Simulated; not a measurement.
Kinetic energies: the exact non-interacting value of the Kohn-Sham orbitals and orbital-free approximations, as 100 (|E| - |E exact|)/|E exact|, negative where the magnitude is too small. Species: Am [Rn] 5f7 7s2; Cd+ [Kr] 4d10 5s1; Ir54+ [Ar] 3d5; Tl3+ [Xe] 4f14 5d10. Method: non-relativistic Kohn-Sham, exchange-only PBE, spin-polarised, spherical densities, point nucleus; computed with a radial shooting solver on a logarithmic mesh with Libxc functionals. Every spin shell is full or empty, so the densities are truly spherical. Functionals are evaluated on that one density, not self-consistently.

functional            Am      Cd+    Ir54+     Tl3+
exact (hartree)  27694.4  5464.23  14182.9  18958.8
Thomas-Fermi       -4.35    -5.35    -5.63    -4.60
von Weizsacker    -66.59   -57.88   -56.56   -64.74
TF + vW           +29.06   +36.77   +37.81   +30.66
TF + vW/9          -0.64    -0.67    -0.80    -0.68
TF + vW/5          +2.33    +3.07    +3.06    +2.45
LC94               +0.04    +0.08    -0.09    +0.02
APBEK              +0.06    +0.13    -0.04    +0.05
revAPBEK           +0.19    +0.31    +0.16    +0.18
Perdew 92          -0.63    -0.66    -0.79    -0.67
Thakkar            -0.81    -0.55    -0.69    -0.78
Pearson            -0.77    -0.92    -1.18    -0.83
LKT               +14.93   +19.50   +20.30   +15.84
PG1               +11.62   +15.33   +16.08   +12.35
Ernzerhof          -0.45    -0.39    -0.41    -0.47

Cost: 4 timed runs behind this took 0.19 to 0.51 s of wall time each, on one thread (processor not recorded).
